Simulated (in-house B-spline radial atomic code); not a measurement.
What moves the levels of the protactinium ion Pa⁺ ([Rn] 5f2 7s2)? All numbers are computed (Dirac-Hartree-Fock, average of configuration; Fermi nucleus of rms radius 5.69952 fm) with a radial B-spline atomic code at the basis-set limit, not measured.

Baseline run (computed): total energy -27274.0667 hartree, 1s1/2 at -4168.064 hartree, 7s1/2 at -11.175 eV with <r> = 3.942 bohr.

Scaling the speed of light c (a factor of 100 is close to the non-relativistic limit):

| c/c0 | ΔE (hartree) | 7s1/2 level (eV) | 7s1/2 <r> (bohr) |
| --- | --- | --- | --- |
| 0.95 | -330.14 | -11.3918 | 3.874 |
| 0.98 | -123.21 | -11.2544 | 3.917 |
| 1.02 | 113.07 | -11.1032 | 3.965 |
| 1.2 | 821.71 | -10.6829 | 4.109 |
| 100 | 2268.3 | -9.94934 | 4.399 |

Changing the nucleus:

```csv
nucleus,ΔE (eV)
Gaussian nucleus of rms radius 5.69952 fm,-4.01
uniform spherical nucleus of rms radius 5.69952 fm,0.853
Gaussian nucleus of rms radius 0.01 fm,-423
Fermi nucleus of rms radius 5.5855 fm,-12.4
Fermi nucleus of rms radius 5.8135 fm,12.5
```

A larger nucleus binds the electrons less, roughly as the density at the nucleus times the change of the nuclear <r²>. At equal rms radius the shape enters only through higher moments. A radius of 0.01 fm is nearly a point.

**Question.** The nuclear charge is raised by 0.1. What does the Hellmann-Feynman theorem predict for the energy, and what is found?

**Answer.** dE/dZ ≈ -Σ<1/r>, which is -770.912 at the start and -772.383 at the end; their mean times 0.1 is -77.165 hartree, and the two runs differ by -77.152 hartree.

Cost: 12 timed runs behind this took 1.1 to 4.7 s of wall time each (median 1.7 s), on one thread (processor not recorded).
